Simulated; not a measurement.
Zr3+, configuration [Kr] 5s1 (not the ground configuration).

All-electron calculation, Dirac Kohn-Sham, PBE, spin-unpolarised, spherical densities, finite nucleus; Fermi nuclear charge, rms radius 4.2694 fm. Program: a radial shooting solver on a logarithmic mesh with Libxc functionals.

Energy parts (eV):
total: -97884.243
kinetic: 101158.341
electron-nucleus: -235052.729
Hartree: 39088.854
exchange-correlation: -3078.708

Orbitals (lengths in bohr, moments of r in powers of bohr; <r^-3> diverges for s and p1/2):
orbital  occ.  eigenvalue (eV)   <r^-3>     <r^2>  small-component weight
1s1/2       2        -17849.06        -  0.001853                2.12e-02
2s1/2       2        -2500.952        -   0.03111                4.31e-03
2p1/2       2        -2292.092        -   0.02360                4.31e-03
2p3/2       4        -2206.241     2034   0.02499                4.18e-03
3s1/2       2        -436.8985        -    0.2408                1.12e-03
3p1/2       2        -359.1601        -    0.2413                1.07e-03
3p3/2       4        -345.4818    328.1    0.2523                1.03e-03
3d3/2       4        -208.4948    46.51    0.2451                9.17e-04
3d5/2       6        -205.9941    44.54    0.2488                9.07e-04
4s1/2       2         -85.4926        -     1.611                2.43e-04
4p1/2       2         -64.1520        -     1.948                2.05e-04
4p3/2       4         -62.2571    45.66     2.028                1.98e-04
4d3/2       0         -31.2337    3.895     3.643                1.17e-04
4d5/2       0         -31.0291    3.731     3.686                1.16e-04
5s1/2       1         -25.9930        -     9.117                5.66e-05
5p1/2       0         -20.6856        -     11.85                4.57e-05
5p3/2       0         -20.3508    8.123     12.20                4.47e-05
4f5/2       0         -11.1155  0.06105     17.35                2.07e-05
4f7/2       0         -11.1142  0.06092     17.36                2.07e-05

The highest occupied level is 5s1/2 at -25.993 eV. The configuration is held as typed, so some empty levels lie below it. The density falls to 0.001 e/bohr^3 at r = 3.91 bohr. Summed over all electrons, <r^2> = 29.01 bohr^2, which gives a Langevin (diamagnetic) susceptibility term of -23 x 10^-6 cm^3/mol. The electron density at the nucleus is 7.476e+04 e/bohr^3.

Timing: the run behind this took 0.16 s on one thread (processor not recorded).
